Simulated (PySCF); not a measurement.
Structure problem from calculated spectra and properties.

Elements present: Al, C, H and O. Monoisotopic mass: 74.0312 u.

| Property | Result |
| --- | --- |
| 13C NMR | chemical shifts (computed TMS as zero) by class: 64.6 (1 C), 24.8 (1 C) ppm [GIAO B3LYP/pcSseg-1 (pcSseg-2 on Al)] |
| Rotational structure | rotational constants A, B, C: 19.313, 2.708, 2.634 GHz [PBE0-D3(BJ)/def2-SVP] |
| XPS | C1s 290.6, C1s 292.2, O1s 537.4, Al1s 1567.2 eV [ΔSCF SCAN, pcX-2 on the ionised atom, pcseg-1 elsewhere, spin-free X2C] |
| Dipole | 0.93 D [CAM-B3LYP/def2-SVPD] |
| Polarisability | 57.8 au [CAM-B3LYP/def2-SVPD] |
| UV, first state | lowest singlet excitation: 5.71 eV (217 nm, f = 0.001) [TDDFT CAM-B3LYP/def2-SVPD] |

Gas-phase values; electronic properties from PySCF, density fitting. Levels stand in brackets. The structure is a single PBE0-D3(BJ)/def2-SVP conformer in the gas phase; no vibrational or solvent corrections. Each NMR value is the plain mean over a class of atoms that symmetry, rotation or inversion makes alike.

Problem. Which formula fits the mass and the elements?

Solution. C2H7AlO (calculated 74.0312). No other formula that holds each of these elements comes within 0.0003 u with a fitting electron parity and a possible valence count.

Problem. What is the compound? Reason from the data.

Solution. 2 carbons fall into 2 classes; from least to most shielded: carbon bonded to C, O and 2 H (64.6 ppm), carbon bonded to C and 3 H (24.8 ppm). The core levels belong to: C1s 290.6 eV, carbon bonded to C and 3 H; C1s 292.2 eV, carbon bonded to C, O and 2 H; O1s 537.4 eV, oxygen bonded to Al and C; Al1s 1567.2 eV, aluminium bonded to O and 2 H. The optimised geometry has point group C1 and is an asymmetric top. Structure: AlH2(OEt) (`[H][Al]([H])[O]CC`). The assignments are read from this structure; whether some other isomer fits the data as well wasn't checked.

Run times: 4 timed runs behind this (inputs of 11 atoms) took 5.5 to 43 s of wall time each, on one thread of Arm Neoverse V2. Among them: B3LYP/pcSseg-1 Al:pcSseg-2 NMR shielding, 5.5 s; TDDFT CAM-B3LYP/def2-SVPD, 14 s; PBE0-D3(BJ)/def2-SVP geometry optimisation, 43 s. The times give a sense of scale, and aren't a controlled comparison. The hosts were shared with other jobs.
